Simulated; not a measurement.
isobutane (C4H10), singlet, geometry from GFN2-xTB.

Here is a job for the program.
Input:
```yaml
crystal:
  periodic: [false, false, false]
  atoms:
    - {symbol: C, position_ang: [-0.00195152, -0.00061004, 0.38481069]}
    - {symbol: H, position_ang: [-0.00751045, -0.00234774, 1.48094753]}
    - {symbol: C, position_ang: [-0.00123091, 1.44790471, -0.09715431]}
    - {symbol: H, position_ang: [0.00424357, 1.48409224, -1.18472901]}
    - {symbol: H, position_ang: [-0.88573890, 1.97154531, 0.25886234]}
    - {symbol: H, position_ang: [0.87836999, 1.97364557, 0.26781215]}
    - {symbol: C, position_ang: [1.25514309, -0.72222321, -0.09422305]}
    - {symbol: H, position_ang: [1.29052529, -0.73769513, -1.18172798]}
    - {symbol: H, position_ang: [2.14862954, -0.22046678, 0.27077580]}
    - {symbol: H, position_ang: [1.26840623, -1.74929777, 0.26388821]}
    - {symbol: C, position_ang: [-1.25239927, -0.72520857, -0.10694449]}
    - {symbol: H, position_ang: [-1.27670860, -0.74075155, -1.19475225]}
    - {symbol: H, position_ang: [-1.26684969, -1.75231611, 0.25102616]}
    - {symbol: H, position_ang: [-2.15073527, -0.22558539, 0.24896396]}
basis:
  gaussian:
    orbitals: cc-pVDZ
magnetization: {spin_polarized: false}
correlation: {method: ccsd_t, diis_vectors: 2}
```

### Question
Give the total energy at the level the program with CCSD(T)/cc-pVDZ.

### Answer
-157.9798 Eh

### Question
Give the T1 diagnostic at the level CCSD(T)/cc-pVDZ.

### Answer
0.006

### Question
Estimate the MP2 correlation energy that CCSD(T)/cc-pVDZ returns for this input.

### Answer
-0.5899 Eh

### Question
What is the computed number of basis functions (CCSD(T)/cc-pVDZ)?

### Answer
106

### Question
Estimate the coupled-cluster correlation energy (without the perturbative part) that CCSD(T)/cc-pVDZ returns for this input.

### Answer
-0.6516 Eh
